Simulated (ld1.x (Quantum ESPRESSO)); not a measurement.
Plane-wave convergence, TM potential for phosphorus (P)

```
Element                 : P
Generator               : ld1.x (Quantum ESPRESSO) 7.5
Type                    : norm-conserving Troullier–Martins (Kleinman–Bylander form)
Functional              : PBE
Relativity              : scalar-relativistic
Frozen core             : [He]
Valence charge          : 13
Reference configuration : 2s2 2p6 3s1 3p4
Partial waves           : 2p (bound): rc 0.75 bohr; 2s (bound): rc 0.80 bohr
Local potential         : the s channel
Core correction         : none
```

Occupied shells without a wave of their own: 3p, 3s. They enter only through the test configuration that unscreens the potential.

The pseudo-atom Hamiltonian at the reference potential is diagonalised in spherical Bessel functions j_l(qr) that vanish at 20 bohr, with q² up to the cutoff. All-electron valence levels (Ry): 2p -9.2621, 3p -0.4462, 2s -12.9010, 3s -1.0786.

**Question.** How do the lowest levels (Ry) of each channel move with the cutoff, and are there ghosts?

**Answer.**

```json
{"cutoff (Ry)": "8", "p #1": "-1.2773", "p #2": "0.0019", "p #3": "0.0851", "s #1": "-7.9061", "s #2": "-0.4600", "d #1": "0.0639", "d #2": "0.1410", "f #1": "0.1148", "f #2": "0.2426", "Σ f·Δε (mRy)": "60378.0"}
{"cutoff (Ry)": "15", "p #1": "-2.2218", "p #2": "-0.0308", "p #3": "0.0663", "s #1": "-10.3514", "s #2": "-0.7205", "d #1": "0.0636", "d #2": "0.1391", "f #1": "0.1148", "f #2": "0.2426", "Σ f·Δε (mRy)": "49429.1"}
{"cutoff (Ry)": "25", "p #1": "-3.2581", "p #2": "-0.0758", "p #3": "0.0541", "s #1": "-12.0192", "s #2": "-0.9394", "d #1": "0.0634", "d #2": "0.1380", "f #1": "0.1148", "f #2": "0.2426", "Σ f·Δε (mRy)": "39477.0"}
{"cutoff (Ry)": "35", "p #1": "-4.1574", "p #2": "-0.1206", "p #3": "0.0472", "s #1": "-12.6369", "s #2": "-1.0489", "d #1": "0.0633", "d #2": "0.1375", "f #1": "0.1148", "f #2": "0.2426", "Σ f·Δε (mRy)": "32557.4"}
{"cutoff (Ry)": "50", "p #1": "-5.1626", "p #2": "-0.1757", "p #3": "0.0415", "s #1": "-12.8652", "s #2": "-1.1129", "d #1": "0.0632", "d #2": "0.1371", "f #1": "0.1148", "f #2": "0.2426", "Σ f·Δε (mRy)": "25785.0"}
{"cutoff (Ry)": "70", "p #1": "-6.2413", "p #2": "-0.2413", "p #3": "0.0366", "s #1": "-12.8850", "s #2": "-1.1281", "d #1": "0.0632", "d #2": "0.1369", "f #1": "0.1148", "f #2": "0.2426", "Σ f·Δε (mRy)": "18995.5"}
{"cutoff (Ry)": "100", "p #1": "-7.5933", "p #2": "-0.3328", "p #3": "0.0315", "s #1": "-12.8894", "s #2": "-1.1296", "d #1": "0.0632", "d #2": "0.1368", "f #1": "0.1148", "f #2": "0.2426", "Σ f·Δε (mRy)": "10507.1"}
{"cutoff (Ry)": "140", "p #1": "-8.6105", "p #2": "-0.4061", "p #3": "0.0281", "s #1": "-12.8989", "s #2": "-1.1299", "d #1": "0.0632", "d #2": "0.1368", "f #1": "0.1148", "f #2": "0.2426", "Σ f·Δε (mRy)": "4091.7"}
{"cutoff (Ry)": "180", "p #1": "-9.0820", "p #2": "-0.4402", "p #3": "0.0266", "s #1": "-12.9006", "s #2": "-1.1302", "d #1": "0.0632", "d #2": "0.1368", "f #1": "0.1148", "f #2": "0.2426", "Σ f·Δε (mRy)": "1122.5"}
{"cutoff (Ry)": "260", "p #1": "-9.2575", "p #2": "-0.4520", "p #3": "0.0261", "s #1": "-12.9008", "s #2": "-1.1303", "d #1": "0.0632", "d #2": "0.1368", "f #1": "0.1148", "f #2": "0.2426", "Σ f·Δε (mRy)": "21.8"}
{"cutoff (Ry)": "400", "p #1": "-9.2610", "p #2": "-0.4521", "p #3": "0.0261", "s #1": "-12.9010", "s #2": "-1.1303", "d #1": "0.0632", "d #2": "0.1368", "f #1": "0.1148", "f #2": "0.2426", "Σ f·Δε (mRy)": "0.0"}
```

Result: no extra level below or beside the all-electron valence levels (p, s, d, f tested); 10 mRy is reached at 300 Ry and 1 mRy at over 300 Ry.

The potential misses its own reference levels by up to 0.7 eV. Its largest configuration-test error is +1431 meV.

Cost: the calculation behind this took 1.3 s on one thread (processor not recorded).
